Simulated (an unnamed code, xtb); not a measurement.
**CH5FGeO2: which of two conformers lies lower**

Structure I is `C[O][Ge@H]([OH])[F]`, a singlet and structure II is `C[O][Ge@H]([OH])[F]`, a singlet. Both are isolated molecules in the gas phase, relaxed with PBE0-D3(BJ)/def2-SVP.

I (Å):

```xyz
10

C     0.2508   -2.0050   -1.0302
F     0.8046    0.8175    1.8385
Ge    0.9594    0.3694    0.1780
O     0.3112   -1.2646    0.1622
O     2.6611    0.3829   -0.2556
H     1.2482   -2.1578   -1.4813
H    -0.1730   -2.9938   -0.7988
H    -0.3991   -1.5313   -1.7900
H     0.2316    1.3612   -0.7221
H     3.2003   -0.1772    0.3152
```

II (Å):

```xyz
10

C    -0.1506    1.5256   -0.9785
F     2.2867    0.8988   -3.3521
Ge    2.4111    0.7367   -1.6241
O     0.8112    0.4972   -0.9592
O     3.0581    2.2862   -1.0967
H     0.2843    2.5045   -0.7109
H    -0.9300    1.2822   -0.2408
H    -0.6290    1.6138   -1.9696
H     3.2705   -0.4625   -1.2625
H     3.1821    2.8961   -1.8334
```

Task: Which of the two would you expect CCSD(T)/def2-SVP + ΔMP2/def2-TZVPP electronic energies to favour?

Result: Structure II; the calculation gives E(II) − E(I) = −0.044 eV.

How the difference moves with the method:

| level | geometry | E(II) − E(I) (eV) | departure from the last row (eV) | job, with rough time for the two |
| --- | --- | --- | --- | --- |
| PBE0-D3(BJ)/def2-SVP | PBE0-D3(BJ)/def2-SVP | −0.057 | −0.013 | optimisation, 5.1 min |
| HF/def2-SVP | PBE0-D3(BJ)/def2-SVP | −0.057 | −0.013 | part of the CCSD(T) run |
| MP2/def2-SVP | PBE0-D3(BJ)/def2-SVP | −0.054 | −0.010 | part of the CCSD(T) run |
| CCSD(T)/def2-SVP | PBE0-D3(BJ)/def2-SVP | −0.054 | −0.010 | single point |
| CCSD(T)/def2-SVP + ΔMP2/def2-TZVPP | PBE0-D3(BJ)/def2-SVP | −0.044 |  | single point, 1.7 min |

None of the levels shown reverses the order. The largest departure from CCSD(T)/def2-SVP + ΔMP2/def2-TZVPP is that of HF/def2-SVP, 0.013 eV. Levels run at GFN2-xTB geometries aren't shown. The last row adds to CCSD(T) the change of the MP2 difference between the two basis sets, here +0.010 eV.

With harmonic frequencies from PBE0-D3(BJ)/def2-SVP (ideal gas, rigid rotor, one conformer each, 298.15 K, 1 atm): on the last row, ΔE + ΔZPE = −0.044 eV. A mode under 50 cm⁻¹ makes harmonic enthalpies and free energies unreliable, so none is given.

The correlated steps freeze 13 core orbitals; the filled d shell of Ge is correlated, in a basis made for valence electrons. Run with the unnamed code; the last row on 2 threads of Intel(R) Xeon(R) Processor @ 2.50GHz (Skylake/Cascade Lake) on a shared host.

Timing: 14 timed runs behind this (inputs of 10 atoms) took 2 s to 7.3 min of wall time each (median 16 s), on 2 threads of Intel Xeon at 2.5 GHz (Skylake/Cascade Lake). The machines were shared with other jobs. The unnamed code was a development build.
